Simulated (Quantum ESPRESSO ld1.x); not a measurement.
All-electron atom: Np9+ in [Hg] 5f1 6p3 (the NIST ground configuration). Method: Dirac Kohn-Sham, LDA (Slater exchange, Perdew-Zunger correlation), spin-unpolarised, spherical densities, point nucleus; open shells are shared between the two j in proportion to 2j + 1; computed with ld1.x of Quantum ESPRESSO 7.5.

Radial electron density D(r) = 4 pi r^2 rho(r):

r (bohr),D(r) (e/bohr)
0.001479,40.06
0.001708,47.40
0.001972,55.73
0.002278,65.01
0.00263,75.18
0.003038,86.06
0.003508,97.39
0.004052,108.8
0.004679,119.6
0.005447,129.9
0.006291,137.7
0.007266,142.9
0.008391,145.1
0.009691,144.2
0.01119,140.5
0.01292,135.2
0.01493,129.9
0.01724,127.0
0.01991,128.5
0.02299,135.6
0.02655,147.8
0.03067,162.4
0.03542,174.9
0.0409,180.5
0.04724,176.6
0.05455,164.9
0.063,151.9
0.07276,145.9
0.08403,151.6
0.09704,165.2
0.1121,175.2
0.1294,170.0
0.1495,148.2
0.1726,122.3
0.1994,108.9
0.2302,113.5
0.2659,124.8
0.3071,124.7
0.3547,106.1
0.4096,78.18
0.473,55.43
0.5507,43.97
0.636,40.17
0.7345,35.84
0.8482,28.59
0.9796,20.60
1.131,14.27
1.307,9.902
1.509,6.618
1.743,3.899
2.013,1.870
2.324,0.6891
2.684,0.1863
3.1,0.03534
3.58,0.004479
4.135,0.0003587

D(r) has 4 maxima, at r = 0.00866, 0.0416, 0.116, 0.286 bohr, and minima at 0.0178, 0.0728, 0.206 bohr, inside which lie 2.08, 10.85, 30.24 electrons.

The calculation behind this took 1.2 s on one thread (processor not recorded).
